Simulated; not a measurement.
C2H8O2Si (`OC(O)C[SiH3]`). Total charge 0; spin multiplicity 1.

```xyz
13

O     0.406   -1.295    1.353
C    -0.425   -0.201    1.095
O     0.217    1.014    1.388
C    -0.870   -0.120   -0.353
Si    0.519    0.348   -1.541
H     1.147   -1.256    0.736
H    -1.284   -0.352    1.760
H     0.531    0.967    2.297
H    -1.292   -1.085   -0.645
H    -1.664    0.625   -0.450
H     0.133   -0.051   -2.921
H     1.765   -0.397   -1.194
H     0.817    1.800   -1.527
```

Question: What are the harmonic wavenumbers in cm⁻¹ at PBE0-D4/def2-TZVP (finite differences of forces, unscaled)? (An estimate is asked.)

Answer: the program gave: 100, 155, 175, 356, 378, 404, 522, 534, 591, 625, 770, 838, 913, 934, 941, 959, 1037, 1101, 1164, 1202, 1301, 1311, 1409, 1428, 1458, 2190, 2222, 2252, 3036, 3072, 3124, 3798, 3848.

Question: Is this a minimum?

Answer: Yes, all 33 modes are real.

Question: Give the ideal-gas thermochemistry at 298.15 K and 1 bar (rigid rotor, harmonic oscillator; point group C1, symmetry number 1).

Answer: Zero-point energy 264.1 kJ/mol; H(298) − E = 284.9 kJ/mol; entropy 338.8 J/(mol·K), of which translation 165.3, rotation 111.3, vibration 62.2; G(298) − E = 183.9 kJ/mol. Modes under 100 cm⁻¹ are hindered rotations or soft bends, so the harmonic entropy is rough.

Question: And at 400, 500, 600, 800 and 1000 K?

Answer: 
| T (K) | H − E (kJ/mol) | S (J/mol/K) | G − E (kJ/mol) |
| --- | --- | --- | --- |
| 400 | 298.1 | 376.6 | 147.4 |
| 500 | 313.6 | 411.1 | 108.0 |
| 600 | 331.2 | 443.2 | 65.3 |
| 800 | 371.3 | 500.7 | -29.3 |
| 1000 | 416.2 | 550.7 | -134.5 |

Wall-clock times of runs on this molecule (13 atoms): PBE0-D4/def2-TZVP relaxation, 31 s; PBE0-D4/def2-TZVP vibrational analysis, 3.5 min. They ran on 4 threads of Arm Neoverse V1 (where recorded). Some hosts were shared, and the program was a development build.
